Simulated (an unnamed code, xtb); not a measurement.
**Two structures of CH3AlFO2+**

Structure a is a singlet given by its coordinates and structure b is a singlet given by its coordinates. Both are isolated ions in the gas phase, relaxed with B3LYP-D3(BJ)/6-311G**.

a (Å):

```xyz
8

C    -0.6723    0.8235    0.6526
Al   -2.6441   -0.4659   -0.9169
F    -2.5832    1.0348   -1.6608
O    -0.6822    1.9394    0.0367
O    -1.3877   -0.1783    0.3726
H    -1.3237    1.9664   -0.7160
H     0.0240    0.7602    1.4879
H    -3.3997   -1.7950   -1.0648
```

Close contacts (Å): C1–O4 1.27, C1–O5 1.26, Al2–F3 1.68, Al2–O5 1.82, C1–H7 1.09, Al2–H8 1.54, O4–H6 0.99.

b (Å):

```xyz
8

C     2.2368    0.2874    1.2308
Al    0.5970    1.7587    1.2951
F     1.2767    2.7664    0.1715
O     3.1144   -0.3991    1.2021
O    -0.6318    0.8273    0.1724
H     0.0713    1.8038    2.7447
H    -1.4392    0.3677    0.4497
H    -0.6666    1.0062   -0.7815
```

Close contacts (Å): C1–Al2 2.20, C1–O4 1.11, Al2–F3 1.66, Al2–O5 1.91, Al2–H6 1.54, O5–H7 0.97, O5–H8 0.97.

Energies in hartree; the thermal terms are from B3LYP-D3(BJ)/6-311G** harmonic frequencies (ideal gas, rigid rotor, one conformer each, 400 K, 1 atm) and include the zero-point energy:

|  | a | b |
| --- | --- | --- |
| E, CCSD(T)/def2-SVP | −531.041010 | −531.049260 |
| E, MP2/def2-SVP | −530.999529 | −531.009846 |
| E, MP2/def2-TZVPP | −531.645308 | −531.655142 |
| zero-point energy | 0.046456 | 0.042941 |
| H(400 K) − E | 0.057129 | 0.056111 |
| G(400 K) − E | 0.003923 | −0.003232 |

Question: Correct the CCSD(T) difference for the basis set by the MP2 change, then work out ΔE, ΔE₀, ΔH and ΔG for a → b in kJ/mol (1 Eh = 2625.50 kJ/mol) and the equilibrium ratio [b]/[a].

Answer: 1. Differences b − a: CCSD(T) −0.008250, MP2 in the small set −0.010317, MP2 in the large set −0.009834 Eh.
2. ΔE = −0.008250 + (−0.009834 − (−0.010317)) = −0.007767 Eh = −20.39 kJ/mol.
3. ΔE₀ = ΔE + ΔZPE = −0.007767 + (−0.003515) Eh = −29.62 kJ/mol.
4. ΔH = ΔE + (−0.001018) Eh = −23.07 kJ/mol.
5. ΔG = ΔE + (−0.007155) Eh = −39.18 kJ/mol, so ΔS = (ΔH − ΔG)/T = +40.3 J/(mol K).
6. kT = 1.2667 mEh, so K = [b]/[a] = exp(−ΔG/kT) = exp(+11.78) ≈ 1.3 × 10^5.

Structure b is favoured at this temperature. An error of 4 kJ/mol in ΔG would change K by a factor of 3.3. B3LYP-D3(BJ)/6-311G** gave ΔE the other sign. Mirror images and further conformers aren't counted.

Other levels gave ΔE = +3.5 (B3LYP-D3(BJ)/6-311G**); −5.6 (HF/def2-SVP); −27.1 (MP2/def2-SVP); −21.7 (CCSD(T)/def2-SVP) kJ/mol. The correlated steps freeze 9 core orbitals. Programs: unnamed code.
